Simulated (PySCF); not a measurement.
Compound: Ga(AsH3)Me3, C₃H₁₂AsGa.
Bonds: Ga1–As2, Ga1–C6, Ga1–C10, Ga1–C14. Hydrogens: H3, H4, H5 on As2; H7, H8, H9 on C6; H11, H12, H13 on C10; H15, H16, H17 on C14.

Computed by this run: PBE0-D3(BJ)/def2-SVP geometry optimisation, gas phase in PySCF; density fitting, grid level 1; the optimiser is geomeTRIC in internal coordinates, started from a GFN2-xTB structure with every atom displaced at random (about 0.03 Å).

The end geometry, which sets the zero of energy:
```
atom  x, y, z in Å
Ga1    -0.0093   -0.0065   -0.5403
As2    -0.0015   -0.0169    2.2149
H3      0.7263    1.0795    2.9667
H4      0.5975   -1.1649    3.0026
H5     -1.2819    0.0701    3.0214
C6      1.9677    0.0003   -0.7605
H7      2.2026   -0.0609   -1.8372
H8      2.4506   -0.8646   -0.2788
H9      2.4372    0.9207   -0.3795
C10    -1.0044    1.7023   -0.7577
H11    -1.0253    1.9665   -1.8289
H12    -0.5278    2.5444   -0.2313
H13    -2.0501    1.6272   -0.4208
C14    -0.9901   -1.7160   -0.8042
H15    -1.9784   -1.7191   -0.3179
H16    -0.4214   -2.5893   -0.4479
H17    -1.1624   -1.8611   -1.8845
```

Question: These geometries come from the run, each turned onto the end geometry. Order them by energy, lowest first.
A.
```
atom  x, y, z in Å
Ga1    -0.0076   -0.0189   -0.5739
As2     0.0049   -0.0274    2.1856
H3      0.7420    1.0754    2.9156
H4      0.5980   -1.1680    2.9879
H5     -1.2744    0.0821    2.9884
C6      1.9760    0.0088   -0.7544
H7      2.2539   -0.0797   -1.8183
H8      2.4601   -0.8256   -0.2235
H9      2.4029    0.9556   -0.3868
C10    -1.0017    1.6958   -0.7554
H11    -0.9918    2.0145   -1.8113
H12    -0.5415    2.5118   -0.1751
H13    -2.0556    1.6040   -0.4485
C14    -1.0002   -1.7256   -0.8046
H15    -1.9660   -1.7038   -0.2736
H16    -0.4364   -2.6075   -0.4637
H17    -1.2332   -1.8800   -1.8722
```
B.
```
atom  x, y, z in Å
Ga1    -0.0030   -0.0291   -0.6656
As2     0.0122   -0.0434    2.2075
H3      0.7454    1.0646    2.9519
H4      0.5935   -1.1659    3.0500
H5     -1.2606    0.0731    3.0354
C6      1.9762    0.0240   -0.7763
H7      2.3250   -0.0768   -1.8178
H8      2.4433   -0.7963   -0.2071
H9      2.3682    0.9771   -0.3932
C10    -0.9950    1.6821   -0.7832
H11    -1.0001    2.0543   -1.8231
H12    -0.5219    2.4638   -0.1687
H13    -2.0421    1.5755   -0.4706
C14    -1.0267   -1.7206   -0.8226
H15    -1.9689   -1.6763   -0.2510
H16    -0.4343   -2.5812   -0.4714
H17    -1.2818   -1.9133   -1.8781
```
C.
```
atom  x, y, z in Å
Ga1     0.0558   -0.0824   -0.7918
As2    -0.0484   -0.0412    2.2695
H3      0.6657    0.9670    3.0619
H4      0.5975   -1.1079    3.1483
H5     -1.2051    0.1112    3.1718
C6      2.0243    0.0130   -0.8510
H7      2.4709   -0.1326   -1.8504
H8      2.4804   -0.8023   -0.2474
H9      2.4289    0.9545   -0.3898
C10    -1.0311    1.7560   -0.8145
H11    -1.1086    2.1934   -1.8181
H12    -0.5140    2.5018   -0.1779
H13    -2.1338    1.6650   -0.5136
C14    -1.0724   -1.7656   -0.8558
H15    -1.9337   -1.7539   -0.2506
H16    -0.4050   -2.5549   -0.4830
H17    -1.3419   -2.0095   -1.8917
```
D.
```
atom  x, y, z in Å
Ga1    -0.0097   -0.0227   -0.5807
As2     0.0111   -0.0303    2.1676
H3      0.7445    1.0718    2.9040
H4      0.5988   -1.1666    2.9825
H5     -1.2673    0.0811    2.9734
C6      1.9752    0.0102   -0.7484
H7      2.2624   -0.0777   -1.8102
H8      2.4588   -0.8188   -0.2104
H9      2.3892    0.9637   -0.3839
C10    -1.0004    1.6967   -0.7546
H11    -0.9850    2.0247   -1.8078
H12    -0.5413    2.5090   -0.1684
H13    -2.0541    1.6032   -0.4488
C14    -1.0021   -1.7302   -0.8019
H15    -1.9661   -1.6992   -0.2659
H16    -0.4410   -2.6143   -0.4630
H17    -1.2434   -1.8888   -1.8674
```
E.
```
atom  x, y, z in Å
Ga1     0.0066   -0.0472   -0.7253
As2     0.0039   -0.0469    2.2410
H3      0.7463    1.0628    2.9949
H4      0.5873   -1.1620    3.0981
H5     -1.2638    0.0687    3.0933
C6      1.9747    0.0383   -0.8045
H7      2.3685   -0.0737   -1.8283
H8      2.4344   -0.7768   -0.2162
H9      2.3568    0.9857   -0.3970
C10    -0.9861    1.6764   -0.8018
H11    -1.0135    2.0789   -1.8311
H12    -0.4939    2.4312   -0.1687
H13    -2.0354    1.5693   -0.4894
C14    -1.0509   -1.7218   -0.8397
H15    -1.9721   -1.6796   -0.2421
H16    -0.4235   -2.5547   -0.4789
H17    -1.3101   -1.9370   -1.8883
```

Answer: A (0.004 eV), D (0.007 eV), B (0.026 eV), E (0.072 eV), C (0.503 eV).

In the order of the answer:

```csv
step,E above end (eV),largest force (eV/Å),rms force component (eV/Å),rms distance from end (Å),rms bond change (Å),bond most changed (Å)
4,0.004,0.08,0.021,0.046,0.001,Ga1–As2 +0.004
3,0.007,0.15,0.038,0.056,0.002,Ga1–As2 -0.007
2,0.026,0.21,0.063,0.079,0.030,Ga1–As2 +0.118
1,0.072,0.55,0.157,0.106,0.053,Ga1–As2 +0.211
0,0.503,2.53,0.676,0.157,0.089,Ga1–As2 +0.308
```

The cost below is that of the whole optimisation. Hardware: an AMD EPYC 9B45 with one thread, shared host. Cost: 82 s, 0.72 GiB resident at most.
